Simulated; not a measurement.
A set of 12 reactions (group exchange), with CCSD(T)/CBS values in kJ/mol:

```csv
reaction,ΔE
`[F][GeH2][O][GeH3]` + GeH₄ → `[F][GeH2][GeH3]` + `[OH][GeH3]`,30.7
`CC[CH2][ZnH]` + `CCCCC` → `CCCC(C)CCC` + `[ZnH2]`,10.3
`[NH2][AlH][CH2]Cl` + `C[SiH2]Cl` → `[NH2][AlH][CH2][SiH2]Cl` + `CCl`,-20.3
`SC[SiH2][SeH]` + CH₃OH → `OC[SeH]` + `[SiH3]CS`,99.2
`CCC=S` + `[Cl][GaH2]` → `C[CH2][GaH][Cl]` + `C=S`,-6.4
`C=C[Si](N)(F)OC` + `[CH3][AlH2]` → `C=[CH][AlH][CH3]` + `CO[SiH](N)F`,-1.5
`C/N=C\Br` + `O=C1CCCO1` → `CC1CCC(=O)O1` + `N=CBr`,-19.4
`O[SiH2]N[SiH](O)F` + `OBF` → `O[SiH2]B(O)F` + `N[SiH](O)F`,106.8
`F[SiH2]S[SiH2]Cl` + `SC1CO1` → `F[SiH2]C1CO1` + `SS[SiH2]Cl`,73.2
`F[B](F)[SnH3]` + `CNCC(F)(F)F` → `FB(F)C(F)(F)F` + `CN[CH2][SnH3]`,34.9
`N=C[SiH2][SiH2]N` + `C=C` → `C=C[SiH2]C=N` + `N[SiH3]`,7.1
`[NH2][Mg][O][SiH3]` + `OC(O)(O)F` → `[NH2][Mg][OH]` + `OC(O)(F)O[SiH3]`,38.8
```

Gas-phase electronic energies from the program, PBE0-D4/def2-TZVP geometries. CCSD(T)/CBS is the MP2 limit (def2-TZVPP, def2-QZVPP) plus CCSD(T) − MP2 in def2-TZVPP, frozen cores. This one scheme is used for every species. DFT in def2-TZVPP. B3LYP here is the variant with VWN-RPA as its local correlation; programs differ in this. Elements past krypton have def2 core potentials. For Br, Ga, Ge, Mg, Se, Sn outer-core shells are correlated without core-valence functions, which leaves a few kJ/mol of doubt a bond. Scalar relativity is left out up to krypton. Each species was taken in one conformer, which may not be the lowest. Close contacts that the SMILES don't draw, and that count in the energies: Cl···Al 2.70 Å in `[NH2][AlH][CH2]Cl`.

(1) Give the mean, mean absolute and largest difference (level minus CCSD(T)/CBS, kJ/mol) for: PBE0-D4, B3LYP-D4, ωB97X-V, ωB97M-V, r2SCAN, PBE0, HF/def2-TZVPP, MP2/def2-TZVPP, SCS-MP2/def2-TZVPP, CCSD(T)/def2-TZVPP, HF/def2-QZVPP, MP2/def2-QZVPP, HF/CBS(def2), CCSD/CBS(def2). (Best estimate.)

The largest T1 diagnostic in the set is 0.016, for `C=S` (customary mark 0.02).

CCSD(T)/CBS is a level of theory with its own doubt, and the functionals carry their triple-zeta basis error, so these figures describe this set and don't rank the functionals.

Results:

(1) The program gave:
```
             level  mean  mean absolute  largest
           PBE0-D4   0.6            4.9    -11.8
          B3LYP-D4  -0.2            3.9      7.4
           ωB97X-V   0.3            3.7      9.5
           ωB97M-V  -0.3            3.0      7.5
            r2SCAN   1.8            4.6     10.5
              PBE0   0.8            6.1    -13.4
     HF/def2-TZVPP   3.5            6.5     17.4
    MP2/def2-TZVPP   0.9            3.4      7.9
SCS-MP2/def2-TZVPP   0.7            3.7     11.2
CCSD(T)/def2-TZVPP   0.2            1.9     -6.0
     HF/def2-QZVPP   3.7            6.9     18.6
    MP2/def2-QZVPP   0.9            3.5      8.4
      HF/CBS(def2)   3.7            7.0     18.7
    CCSD/CBS(def2)   0.0            0.8     -1.9
```

Wall-clock times of runs on species here (3 to 26 atoms): PBE0-D4/def2-TZVPP single point (48 runs), 0.4 to 14 s each on 2 to 8 threads, plus one NVIDIA H100 GPU for 5 of the runs; wB97X-V/def2-TZVPP single point (48 runs), 1 to 17 s each on 2 to 8 threads, plus one NVIDIA H100 GPU for 5 of the runs; PBE0-D4/def2-TZVP relaxation (48 runs), 2.2 to 76 s each on 2 to 8 threads, plus one NVIDIA H100 GPU for 6 of the runs; PBE0-D4/def2-TZVP vibrational analysis (34 runs), 6 s to 5.1 min each on 2 to 8 threads, plus one NVIDIA H100 GPU for one of the runs. They ran on various AMD EPYC, Arm Neoverse and Intel Xeon processors (where recorded). Some hosts and some GPUs were shared, so the times are rough. The program was a development build.
